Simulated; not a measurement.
Input (FCI/STO-3G):

Input:
```yaml
crystal:
  periodic: [false, false, false]
  atoms:
    - {symbol: B, position_ang: [-0.00000000, -0.00000000, -0.73477070]}
    - {symbol: N, position_ang: [0.00000000, 0.00000000, 0.57007214]}
    - {symbol: H, position_ang: [-0.00000000, -0.00000000, -1.90320192]}
    - {symbol: H, position_ang: [0.00000000, 0.00000000, 1.58655045]}
basis:
  gaussian:
    orbitals: STO-3G
total_charge: 1
magnetization: {spin_polarized: true, initial_magnetization: 1}
correlation: {method: fci, electrons: outside_noble_gas}
```

End of the output:

```
WARN dft: RAYON_NUM_THREADS=1 ignored (pool sized by the plan → 1); use --threads N
Functional definition: HF
integrals: 0.00 GiB planned
185 factors; integrals over basis functions are off by at most 3.9e-8 eV
mean field: 0.04 GiB planned
mean field evaluation 1: about -2147.3532 eV, gradient 1.4e1 eV
mean field evaluation 2: about -2147.3520 eV, gradient 1.4e1 eV
mean field evaluation 4: about -2148.7015 eV, gradient 1.0e0 eV
mean field evaluation 8: about -2148.7264 eV, gradient 3.8e-3 eV
mean field evaluation 16: about -2148.7262 eV, gradient 2.6e-2 eV
mean field -2148.72475686 eV, -78.9641783566 hartree, gradient 1.9e-6 eV, S^2 0.772513; 2 other end points of the search recorded, 0 dependent functions left out
2 core orbitals not correlated
reference -2148.64751132 eV, -78.9613396353 hartree; 5, 4 occupied and 5, 6 virtual orbitals, 185 factors
configuration interaction: 0.03 GiB planned
state -2151.45061943 eV, -79.0643519583 hartree
Total energy: -2151.45061943 eV, -79.0643519583 hartree
```
